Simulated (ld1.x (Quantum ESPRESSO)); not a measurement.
**silver: what ld1.x (Quantum ESPRESSO) 7.5 does with a changed input**

Command:

```bash
ld1.x < Ag.in > Ag.out
```

Input:

```
&input
   title='Ag', zed=47., rel=2, dft='PZ', iswitch=3, rmax=5.0,
   config='[Kr] 4d10 5s1 5p0', rel_dist='average',
   nld=5, rlderiv=1.85, eminld=-9.0, emaxld=5.0, deld=0.04
 /
 &inputp
   pseudotype=2, tm=.false., lloc=2,
   nlcc=.false.,
   file_pseudopw='Ag.UPF', file_wfcaegen='ae.wfc', file_wfcncgen='nc.wfc', file_beta='beta', file_chi='chi'
 /
3
4S  1  0   2.00   0.00  1.40  1.40  0.0
4P  2  1   6.00   0.00  1.70  1.70  0.0
4D  3  2  10.00   0.00  1.10  1.10  0.0
 &test
   configts(1)='4s2 4p6 4d10 5s1 5p0'
 /
```

This is an input that runs to its end, with one change: mesh end rmax=5.0. The unchanged file is no sound one. The potential misses its own reference levels by up to 0.3 eV.

Question: How does the run end?

Answer: The program stops during the generation: "compute_chi: n is too large". Messages: giving up minimization, the error is still        NaN; warning: at least one error in KS equations.

```
     Wfc 4P LC norm =  0.99952763 SC norm =  0.00047217 missing  0.00000020

      Wfc   4S  rcut= 1.384  Estimated cut-off energy=       71.48 Ry
      This function has    0 nodes for 0 < r <    1.384
           0         998         997   4.9523014022906873

 %%%%%%%%%%%%%%%%%%%%%%%%%%%%%%%%%%%%%%%%%%%%%%%%%%%%%%%%%%%%%%%%%%%%%%%%%%%%%%
     Error in routine compute_chi (1):
     n is too large
 %%%%%%%%%%%%%%%%%%%%%%%%%%%%%%%%%%%%%%%%%%%%%%%%%%%%%%%%%%%%%%%%%%%%%%%%%%%%%%

     stopping ...
```

Time and hardware: of two timed runs behind this (1 unconverged or failed), the shorter lasted 0.16 s of wall time and the longer 2.2 s, on one thread (processor not recorded).
